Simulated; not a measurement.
Values are calculated unless marked as measured or tabulated.
Coulomb parameter of the 6d shell of the bohrium ion Bh2+ in the model configuration [Rn] 5f14 6d4 7s1, as a second difference U = [E(n + 0.5) + E(n - 0.5) - 2 E(n)] / (0.5)^2 with all orbitals relaxed. "Bare": the charge of the atom changes with n. "Screened": the 7s shell takes up the change at fixed total charge, which measures U(6d,6d) + U(7s,7s) - 2 U(6d,7s). Code: a radial shooting solver on a logarithmic mesh with Libxc functionals. Model: Dirac Kohn-Sham, PBE, spin-unpolarised, spherical densities, finite nucleus; open shells are shared between the two j in proportion to 2j + 1; Fermi nuclear charge, rms radius 5.97 fm (estimated from 0.836 A^(1/3) + 0.57 fm).

start: configuration [Rn] 5f14 6d4 7s1; E - E(n) (eV) 0.000
bare +0.5: configuration [Rn] 5f14 6d4.5 7s1; E - E(n) (eV) -9.556
bare -0.5: configuration [Rn] 5f14 6d3.5 7s1; E - E(n) (eV) 12.091
screened +0.5: configuration [Rn] 5f14 6d4.5 7s0.5; E - E(n) (eV) 0.636
screened -0.5: configuration [Rn] 5f14 6d3.5 7s1.5; E - E(n) (eV) -0.533

U(bare) = 10.141 eV, U(screened by 7s) = 0.410 eV.

Time and hardware: 5 timed runs behind this took 0.22 to 0.26 s of wall time each (median 0.25 s), on one thread (processor not recorded).
